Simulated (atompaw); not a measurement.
LDA (PW92) PAW (atompaw) dataset for Ac (Z = 89), scalar-relativistic all-electron reference.

Input for atompaw 4.2.0.5:

```
Ac 89
LDA-PW scalarrelativistic loggrid 2001 logderivrange -5 5 251
7 7 6 5 0 0
7 0 1
7 1 1
6 2 1
5 3 0
0 0 0
c
c
c
c
c
v
v
c
c
c
c
v
v
c
c
c
v
c
v
3
3.00 2.80 2.00 2.25
n
n
y
0.2
n
y
2
n
custom rrkj gramschmidtortho gaussian
4 0.5 troulliermartins
2.65
3.00
3.00
3.00
3.00
3.00
3.00
2.45
PWSCFOUT
UPFDX 0.0125d0 UPFXMIN -7.d0 UPFZMESH 89.d0
END
```

Command:

```bash
atompaw < Ac.input > Ac.log
```

The program printed (summary file):

```
[... start of the log left out ...]
         rc =    3.0072825035512536
        irc =         1527
   rc_shape =    2.8061581065674051
    rc_vloc =    2.0128583839288523
    rc_core =    2.2642233755283185
   Vloc: Norm-conserving Troullier-Martins with l= 4;e=   5.0000E-01
   Projector type: RRKJ pseudization + Gram-Schmidt ortho.
   Gaussian compensation charge shape with gausstol =   1.0000E-04

 Number of basis functions     8
 No.   n  nodes  l      Energy         Cp coeff         Occ
  1    6    5    0   -0.3097204E+01  0.1000000E+01  0.2000000E+01
  2    7    6    0   -0.3575140E+00 -0.2393001E-01  0.1000000E+01
  3    6    4    1   -0.1582009E+01  0.1000000E+01  0.6000000E+01
  4    7    5    1   -0.1356893E+00 -0.1040284E+00  0.1000000E+01
  5    6    3    2   -0.2453537E+00  0.1000000E+01  0.1000000E+01
  6  999    4    2    0.2000000E+00  0.5021119E-02  0.0000000E+00
  7    5    1    3   -0.9767141E-01  0.1000000E+01  0.0000000E+00
  8  999    2    3    0.2000000E+01 -0.2795642E+01  0.0000000E+00

 Eigenvalues of overlap operator (in the basis of projectors):
    1       -7.14554798E-01
    2        2.06750656E-03
    3        5.38649066E-02
    4        1.36269346E+00
    5        4.21864331E+00
    6        8.16997725E+00
    7        1.05050382E+01
    8        5.17590192E+02

The overlap operator has at least one negative eigenvalue!
It might be not positive definite...
Program is stopping.
This probably means that your projectors are too similar
or that your PAW basis is incomplete.
Advice: try to change your input parameters (f.i. : reference energies).
```

The run stopped because the overlap operator built from these waves and projectors is not positive definite.

The run took about 23 s on one core of a shared server CPU.
